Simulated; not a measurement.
Input file:

```yaml
crystal:
  periodic: [false, false, false]
  atoms:
    - { symbol: Ga, position_ang: [0.0, 0.0, 0.0] }
    - { symbol: C, position_ang: [1.4139, 0.0, 1.6593] }
    - { symbol: H, position_ang: [0.4143, -0.3092, 2.0298] }
    - { symbol: H, position_ang: [2.1815, -0.7111, 2.0298] }
    - { symbol: H, position_ang: [1.6459, 1.0203, 2.0298] }
    - { symbol: H, position_ang: [1.7614, 0.0, 0.174] }
    - { symbol: O, position_ang: [-1.5501, 0.0, -0.895] }
    - { symbol: H, position_ang: [-2.0598, -0.8467, -0.6865] }
basis:
  gaussian: { orbitals: def2-SVP }
hamiltonian:
  xc: hf
relax:
  f_tol: 0.15
  max_steps: 25
  restrain:
    - { distance: [1, 5], at: 2.31, k: 30.0 }
    - { distance: [0, 1], at: 1.98, k: 30.0 }
    - { distance: [0, 5], at: 1.57, k: 30.0 }
output:
  orbitals: {}
```

Launched with:

```bash
$ dft run input.yaml --threads 1 --pin off --max-ram 2048MiB --backend cpu --events-out ev --progress --plain --runs-dir out
```

Hardware: 1 thread of Arm Neoverse V1, with other jobs on the host.

Question: Roughly how long does this run take, and how much memory?

Answer: 19 s, with a peak of 0.16 GiB, for 10 ionic steps.
